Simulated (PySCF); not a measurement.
Someone meant to run B3LYP/6-31G*, IEF-PCM(water) (PySCF) on HN (SMILES [NH]), triplet, at a GFN2-xTB geometry.

The PySCF input:
```python
from pyscf import gto, scf, dft, solvent

mol = gto.Mole()
mol.atom = '''
    N    -0.00000000   -0.00000000   -0.12795737
    H     0.00000000    0.00000000    0.89570158
'''
mol.basis = '6-31g*'
mol.spin = 2
mol.verbose = 4
mol.build()

mf = dft.UKS(mol)
mf.xc = 'b3lyp'
mf = mf.PCM()
mf.with_solvent.method = 'IEF-PCM'
mf.with_solvent.eps = 1.78
mf.kernel()
```

What the program printed (banner, timings and long lists left out):

```
PySCF version 2.14.0

[INPUT] verbose = 4
[INPUT] num. atoms = 2
[INPUT] num. electrons = 8
[INPUT] charge = 0
[INPUT] spin (= nelec alpha-beta = 2S) = 2
[INPUT] symmetry False subgroup None
[INPUT] Mole.unit = angstrom
[INPUT] Symbol           X                Y                Z      unit          X                Y                Z       unit  Magmom
[INPUT]  1 N      0.000000000000   0.000000000000  -0.127957370000 AA    0.000000000000   0.000000000000  -0.241804384920 Bohr   0.0
[INPUT]  2 H      0.000000000000   0.000000000000   0.895701580000 AA    0.000000000000   0.000000000000   1.692630675540 Bohr   0.0

nuclear repulsion = 3.61862754820832
number of shells = 8
number of NR pGTOs = 31
number of NR cGTOs = 16
basis = 6-31g*
ecp = {}

******** <class 'pyscf.solvent._attach_solvent.PCMUKS'> ********
method = PCMUKS
initial guess = minao
damping factor = 0
level_shift factor = 0
DIIS = <class 'pyscf.scf.diis.CDIIS'>
diis_start_cycle = 1
diis_space = 8
diis_damp = 0
SCF conv_tol = 1e-09
SCF conv_tol_grad = None
SCF max_cycles = 50
direct_scf = True
direct_scf_tol = 1e-13
number electrons alpha = 5  beta = 3
XC library pyscf.dft.libxc version 7.1.2
    S. Lehtola, C. Steigemann, M. J. T. Oliveira, and M. A. L. Marques,  SoftwareX 7, 1–5 (2018)
XC functionals = b3lyp
    P. J. Stephens, F. J. Devlin, C. F. Chabalowski, and M. J. Frisch,  J. Phys. Chem. 98, 11623 (1994)
radial grids:
    Treutler-Ahlrichs [JCP 102, 346 (1995); DOI:10.1063/1.469408] (M4) radial grids

becke partition: Becke, JCP 88, 2547 (1988); DOI:10.1063/1.454033
pruning grids: <function nwchem_prune>
grids dens level: 3
symmetrized grids: False
atomic radii adjust function: <function treutler_atomic_radii_adjust>
small_rho_cutoff = 0
******** <class 'pyscf.solvent.pcm.PCM'> (In testing) ********

WARN: PCM is an experimental feature. It is still in testing.
Features and APIs may be changed in the future.

lebedev_order = 29 (302 grids per sphere)
eps = 1.78
frozen = False
Set gradient conv threshold to 3.16228e-05
tot grids = 23712
PCM E_diel = -2.33391395516539e-05
Solvent Energy = -2.33391395516539e-05
init E= -55.0449074405509

PCM E_diel = -0.00222434409805946
Solvent Energy = -0.00222434409805946
cycle= 1 E= -55.2109029218506  delta_E= -0.166  |g|= 0.108  |ddm|= 0.93
PCM E_diel = -0.00166264291347141
Solvent Energy = -0.00166264291347141
cycle= 2 E= -55.217641779024  delta_E= -0.00674  |g|= 0.0422  |ddm|= 0.138
PCM E_diel = -0.00157927840449813
Solvent Energy = -0.00157927840449813
cycle= 3 E= -55.2184573102266  delta_E= -0.000816  |g|= 0.0166  |ddm|= 0.0482
PCM E_diel = -0.0016690490283278
Solvent Energy = -0.0016690490283278
cycle= 4 E= -55.2186083069864  delta_E= -0.000151  |g|= 0.00463  |ddm|= 0.0209
PCM E_diel = -0.00163809703006563
Solvent Energy = -0.00163809703006563
cycle= 5 E= -55.2186218310382  delta_E= -1.35e-05  |g|= 0.000605  |ddm|= 0.00576
PCM E_diel = -0.00163855613303913
Solvent Energy = -0.00163855613303913
cycle= 6 E= -55.2186224021937  delta_E= -5.71e-07  |g|= 8.41e-05  |ddm|= 0.00158
PCM E_diel = -0.00163865514429093
Solvent Energy = -0.00163865514429093
cycle= 7 E= -55.2186224162119  delta_E= -1.4e-08  |g|= 6.01e-06  |ddm|= 0.000334
PCM E_diel = -0.00163863136778352
Solvent Energy = -0.00163863136778352
cycle= 8 E= -55.2186224162799  delta_E= -6.81e-11  |g|= 3.07e-07  |ddm|= 2.66e-05
PCM E_diel = -0.00163863303848189
Solvent Energy = -0.00163863303848189
Extra cycle  E= -55.21862241628  delta_E= -9.95e-14  |g|= 7.74e-08  |ddm|= 6.66e-07
converged SCF energy = -55.21862241628  <S^2> = 2.0047662  2S+1 = 3.0031758
```

Q: Find the mistake and give the fix.

A: The optical dielectric constant of water was typed for the static one. The run ends without an error, but with the wrong result: -55.21862 Eh against -55.22184 Eh for the correct input (2.02 kcal/mol). Mend: 78.3553.
```diff
 mf.with_solvent.method = 'IEF-PCM'
-mf.with_solvent.eps = 1.78
+mf.with_solvent.eps = 78.3553
 mf.kernel()
```
